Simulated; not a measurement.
Mulliken charges of CH₃Al₂I (`[I][Al]1[CH2][AlH]1`) from r2SCAN/def2-TZVPP (PBE0-D4/def2-TZVP geometry).

```json
{"atom": "I1", "x (Å)": "-2.267", "y (Å)": "-2.550", "z (Å)": "1.355", "charge (e)": "-0.206"}
{"atom": "Al2", "x (Å)": "-0.730", "y (Å)": "-1.073", "z (Å)": "0.078", "charge (e)": "0.247"}
{"atom": "C3", "x (Å)": "0.297", "y (Å)": "0.533", "z (Å)": "0.529", "charge (e)": "-0.441"}
{"atom": "Al4", "x (Å)": "0.484", "y (Å)": "0.417", "z (Å)": "-1.416", "charge (e)": "0.340"}
{"atom": "H5", "x (Å)": "0.269", "y (Å)": "1.357", "z (Å)": "1.244", "charge (e)": "0.064"}
{"atom": "H6", "x (Å)": "1.164", "y (Å)": "-0.132", "z (Å)": "0.791", "charge (e)": "0.130"}
{"atom": "H7", "x (Å)": "0.844", "y (Å)": "1.380", "z (Å)": "-2.628", "charge (e)": "-0.134"}
```

Question: By hand: the dipole of these point charges (1 e Å = 4.8032 D).

Answer: Σ q r = (0.376, 0.052, -0.440) e Å, of length 0.581 e Å = 2.79 D.

Question: How does the dipole of the full density compare? (An estimate is asked.)

Answer: the program gave: (0.235, 0.228, -0.087) e Å, 1.63 D; the point charges give 1.71 times that, at 45° from its direction.

Point charges leave out the atoms' own dipoles, such as those of lone pairs, and Mulliken's split depends on the basis, so the two needn't agree.

Wall-clock times of runs on this molecule (7 atoms): PBE0-D4/def2-TZVPP single point, 4.4 s; PBE0-D4/def2-TZVP relaxation, 54 s; PBE0-D4/def2-TZVP vibrational analysis, 2.8 min. They ran on 2 threads of Arm Neoverse V1. The hosts were shared, and the program was a development build.
